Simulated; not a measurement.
Coulomb parameter of the 6d shell of neutral copernicium in the model configuration [Rn] 5f14 6d8.5 7s2 7p1.5, as a second difference U = [E(n + 0.25) + E(n - 0.25) - 2 E(n)] / (0.25)^2 with all orbitals relaxed. "Bare": the charge of the atom changes with n. "Screened": the 7p shell takes up the change at fixed total charge, which measures U(6d,6d) + U(7p,7p) - 2 U(6d,7p). Calculated with a radial shooting solver on a logarithmic mesh with Libxc functionals: Dirac Kohn-Sham, PBE, spin-unpolarised, spherical densities, point nucleus; open shells are shared between the two j in proportion to 2j + 1.

case                          configuration  E - E(n) (eV)
start             [Rn] 5f14 6d8.5 7s2 7p1.5          0.000
bare +0.25       [Rn] 5f14 6d8.75 7s2 7p1.5         -3.016
bare -0.25       [Rn] 5f14 6d8.25 7s2 7p1.5          3.587
screened +0.25  [Rn] 5f14 6d8.75 7s2 7p1.25         -2.429
screened -0.25  [Rn] 5f14 6d8.25 7s2 7p1.75          2.554

U(bare) = 9.124 eV, U(screened by 7p) = 2.002 eV, against the Slater integral F0(6d,6d) = 14.241 eV with frozen orbitals. The step up makes a negative ion, whose loosely bound charge lowers the bare value.

Timing: 5 timed runs behind this took 0.23 s of wall time each, on one thread (processor not recorded).
